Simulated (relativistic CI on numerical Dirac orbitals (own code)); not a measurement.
# Og LXXXVII: sensitivity of the levels to the model

Base calculation: Dirac-Coulomb-Breit CI, KLI orbitals optimised for each configuration, a model potential for QED, unscaled Slater integrals.

CI space (outside the closed core [Ar] 3d10): 4s2 4p2, 4s2 4p 4d, 4s 4p3, 4s2 4d2, 4s2 4p 4f, 4p4, 4s 4p2 4d, 4s2 4f2, 4s 4p2 4f, 4s2 4d 4f, 4p2 4d2, 4s 4p 4d2, 4p2 4f2, 4p3 4d, 4s 4p 4d 4f, 4s2 4p 5s, 4s2 4d 5s, 4p3 4f, 4s 4p 4f2, 4s2 4f 5s, 4s2 4p 5p, 4p2 4d 4f, 4s 4p 4d 5s, 4s2 4p 5d, 4p3 5s, 4s 4p2 5s, 4s2 4p 5f, 4s 4p 4f 5s, 4s2 4p 5g, 4s2 5s2, 4s 4p2 5p, 4p2 4d 5s, 4s2 4p 6s, 4p2 4f 5s, 4s 4p2 5d, 4s2 4p 6p. Levels of other configurations are missing.

Variants: (1) valence Slater integrals scaled by 0.9; (2) configuration mixing switched off. Shifts of the energy above 4s2 4p2 3P_0, in eV, for the lowest level and the first level of each name with at least 55 % of one term (blank where a level changes its place among those of its configuration and J or its character, or is not in the variant):

```csv
Level,Base,Δ(1),Δ(2)
4s2 4p2 3P_0,0.00,0.00,0.00
4s2 4p2 3P_1,1311.02,+1.03,-0.07
4s2 4p2 1D_2,1317.97,+0.35,+0.40
4s2 4p 4d 3F°_2,1629.41,+2.26,-0.87
4s2 4p 4f 3G_3,2200.27,+1.19,-0.84
4s2 4p2 3P_2,2636.51,+1.19,+2.09
4s2 4p2 1S_0,2653.91,-0.42,+3.19
4s 4p3 3D°_3,2851.59,+2.03,+2.25
4s 4p3 3P°_0,2860.41,+1.52,+5.48
4s 4p3 1D°_2,2878.53,-0.13,+7.00
4s2 4p 4d 3P°_0,2976.91,-0.31,-3.30
4p4 3P_2,3101.17,+2.59,+10.66
4p4 1S_0,3117.70,+1.28,+12.55
4s 4p2 4d 5D_0,3146.84,+4.21,-3.99
4s2 4p 4d 3F°_4,3172.68,+2.50,+0.87
4s 4p2 4d 3F_2,3184.17,+1.32,+2.11
4s2 4p 4d 3D°_3,3205.39,-0.87,+0.13
4s2 4p 4d 1P°_1,3212.56,-1.43,+1.03
4s 4p2 4d 3P_0,3226.87,-2.76,+1.30
4s2 4d2 3F_2,3310.51,-0.57,-7.51
4s2 4d2 3P_0,3329.52,-2.36,-7.32
4s 4p2 4d 3G_5,3383.87,+2.91,-0.19
```

At this charge energies of transitions that change n are usually good to better than 1 %, and those within a shell (Δn = 0) to a few per cent.

Ionisation energy from the two ground configurations alone: base 9004.84 eV.

LS names give the leading component of a level, which can be under half, so a name can repeat, a term be missing and a line seem to break the LS rules.

Time and hardware: 3 timed runs behind this took 2.8 to 2.9 s of wall time each, on one thread (processor not recorded).
